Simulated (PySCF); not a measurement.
C₃H₇F₃GeSi.
Cartesian coordinates in Å at the PBE0-D3(BJ)/def2-SVP level; atoms count from 1:
```
atom  x, y, z in Å
F1    -2.0604   -0.8530    1.4312
C2    -2.7046   -0.5902    0.3154
F3    -3.9121   -1.0828    0.3278
C4    -2.1467    0.1025   -0.6811
F5    -2.8975    0.3165   -1.7750
Si6   -0.3892    0.7949   -0.6476
C7     0.8493   -0.5185   -0.1531
Ge8    2.7149    0.0850   -0.1574
H9    -0.3247    1.9399    0.3111
H10   -0.1406    1.2977   -2.0295
H11    0.7584   -1.3791   -0.8360
H12    0.6071   -0.8779    0.8603
H13    3.6422   -1.0692    0.2647
H14    3.1056    0.5594   -1.5698
H15    2.8841    1.2573    0.8273
```

Level: PBE0/pcSseg-1 and CAM-B3LYP/def2-SVPD in PySCF, non-relativistic, on one gas-phase PBE0-D3(BJ)/def2-SVP geometry that isn't relaxed in the solvent. The solvent is an IEF-PCM continuum (van der Waals radii × 1.2). Specific hydrogen bonds and non-electrostatic terms are outside this model. Spin–orbit coupling is left out although an atom past zinc is present.

Gas phase at PBE0/pcSseg-1: HOMO -7.39 eV, LUMO -0.31 eV, dipole 1.52 D.

Question: What does the continuum do to the energy, the frontier levels and the dipole at PBE0/pcSseg-1 in tetrahydrofuran and acetonitrile?

Answer: 
| solvent | ε | E(solvent) − E(gas) (kJ/mol) | polarisation term (kJ/mol) | distortion of the solute (kJ/mol) | HOMO (eV) | LUMO (eV) | dipole (D) |
| --- | --- | --- | --- | --- | --- | --- | --- |
| tetrahydrofuran | 7.426 | -6.28 | -6.84 | 0.56 | -7.32 | -0.18 | 1.74 |
| acetonitrile | 35.69 | -7.51 | -8.33 | 0.82 | -7.31 | -0.16 | 1.79 |

Polarisation term: ½ Σ q·V over the induced surface charges. Distortion: the rise of the solute's own energy as its density leaves the gas-phase optimum. From tetrahydrofuran to acetonitrile the lowering changes by a factor 1.20, Onsager's factor (ε − 1)/(2ε + 1) by 1.18 and ε itself by 4.8.

Question: Which radius a makes the point-dipole formula ΔE = −[(ε − 1)/(2ε + 1)]·μ²/a³ give the value in acetonitrile, with the gas-phase dipole?

Answer: μ = 0.597 au and |ΔE| = 0.00286 Eh give a = 2.07 Å; the farthest nucleus lies 4.10 Å from the centroid of the nuclei, so such a sphere wouldn't even hold the nuclei. The formula assumes a rigid point dipole at the centre of a sphere.

Question: Give the dipole vector in the frame of the coordinates (D, pointing from negative to positive charge), gas and acetonitrile.

Answer: Gas (1.35, -0.42, 0.54), solvent (1.53, -0.62, 0.69). Its length changes by +18 % and its direction by 5°.

Question: Which ESP-fitted charges (PBE0/pcSseg-1) respond most in acetonitrile (means over atoms taken as equivalent)?

Answer: 
```
      atoms                    environment  gas (e)  solvent (e)  change
         C7    sp3 carbon bound to silicon   -0.396       -0.359  +0.037
         F5                 vinyl fluorine   -0.126       -0.143  -0.017
         C2                    =CF2 carbon   +0.313       +0.327  +0.014
         F3                 vinyl fluorine   -0.100       -0.109  -0.009
H13/H14/H15                  Ge–H hydrogen   -0.069       -0.073  -0.004
     H9/H10                  Si–H hydrogen   -0.097       -0.101  -0.004
         F1                 vinyl fluorine   -0.128       -0.130  -0.002
         C4             vinylic C–F carbon   -0.147       -0.146  +0.001
        Si6                   SiH2 silicon   +0.456       +0.457  +0.001
    H11/H12             methylene hydrogen   +0.124       +0.123  -0.001
        Ge8  germanium bonded to C and 3 H   +0.280       +0.279  -0.001
```

Gas phase at CAM-B3LYP/def2-SVPD: HOMO -8.90 eV, LUMO 0.53 eV, dipole 1.60 D.

Question: What does the continuum do to the energy, the frontier levels and the dipole at CAM-B3LYP/def2-SVPD in acetonitrile?

Answer: 
```tsv
solvent	ε	E(solvent) − E(gas) (kJ/mol)	polarisation term (kJ/mol)	distortion of the solute (kJ/mol)	HOMO (eV)	LUMO (eV)	dipole (D)
acetonitrile	35.69	-8.47	-9.57	1.10	-8.79	0.76	1.89
```

Question: How does the static polarisability (CAM-B3LYP/def2-SVPD, frozen core, with the continuum's full static response) change?

Answer: 
```json
{"medium": "gas", "isotropic (au)": "96.8", "principal values (au)": "79.0, 92.9, 118.6", "⟨r²⟩ of the electrons (bohr²)": "2659.1"}
{"medium": "acetonitrile", "isotropic (au)": "128.9", "principal values (au)": "111.2, 128.5, 147.0", "⟨r²⟩ of the electrons (bohr²)": "2660.8"}
```

The isotropic value in acetonitrile is 1.33 times the gas-phase one; no cavity-field correction is applied. ⟨r²⟩ is taken about the centre of nuclear charge.

Wall time of the runs with 15 atoms in the input: PBE0/pcSseg-1 NMR shielding (3 runs), 46 to 47 s each; TDDFT CAM-B3LYP/def2-SVPD (2 runs), 1.7 to 3.2 min each. They ran on one thread of Arm Neoverse V1. Each time covers all that its run computed. The hosts were shared with other jobs.
